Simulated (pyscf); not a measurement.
**H₃C–O–C⁻=O, singlet**

Gas-phase minimum from PySCF at ωB97X-D3(BJ)/def2-SVPD, one conformer. H₃C–O–C⁻=O lies 51.6 kcal/mol over its isomer H₃C–C(=O)–O⁻ (electronic energy, ωB97M-D3(BJ)/def2-TZVPD). 

SMILES: CO[C-]=O
```xyz
7

C      0.3887     0.4276     0.2528
O      1.3909     0.2667     1.2251
C      1.2715    -0.9337     2.1150
O      0.2845    -1.6039     1.8411
H      0.3399    -0.4317    -0.4430
H      0.6163     1.3427    -0.3214
H     -0.6178     0.5260     0.7027
```
Charge -1, spin multiplicity 1.

Bonded distances (Å): C1–O2 1.406, C1–H5 1.107, C1–H6 1.104, C1–H7 1.107, O2–C3 1.499, C3–O4 1.224. Angles (°): O2–C1–H5 112.2, O2–C1–H6 107.9, O2–C1–H7 112.2, H5–C1–H6 109.0, H5–C1–H7 106.5, H6–C1–H7 109.0, C1–O2–C3 116.5, O2–C3–O4 111.7.

Properties at ωB97X-D3(BJ)/def2-SVPD:

```json
{
  "harmonic_wavenumbers_unscaled": "136, 293, 319, 512, 780, 1067, 1159, 1169, 1410, 1449, 1477, 1673, 2990, 3050, 3072 cm⁻¹",
  "zero_point_energy": "29.4 kcal/mol",
  "rotational_symmetry_number": "1",
  "Entropy of this conformer at 298 K and 1 atm, rigid rotor and harmonic oscillator, modes under 100 cm⁻¹ raised to 100": "286.1 J/(mol K)",
  "dipole_moment": "depends on origin"
}
```

Single-point totals, which compare only within one level (frozen core for MP2 and CC):

```csv
level,total energy (hartree)
ωB97X-D3(BJ)/def2-TZVPD,-228.59617
PBE/def2-TZVPD,-228.28552
r²SCAN/def2-TZVPD,-228.41627
B3LYP-D3(BJ)/def2-TZVPD,-228.55025
PBE0-D3(BJ)/def2-TZVPD,-228.28164
M06-2X/def2-TZVPD,-228.44431
ωB97M-D3(BJ)/def2-TZVPD,-228.59665
HF/def2-TZVPPD,-227.25048
MP2/def2-TZVPPD,-228.06483
CCSD/def2-TZVPPD,-228.07738
CCSD(T)/def2-TZVPPD,-228.11552
```

Soft torsions are taken as harmonic, which can shift the entropy by several J/(mol K). The CCSD(T) − MP2 part came from the unnamed code, without density fitting, on the same reference.
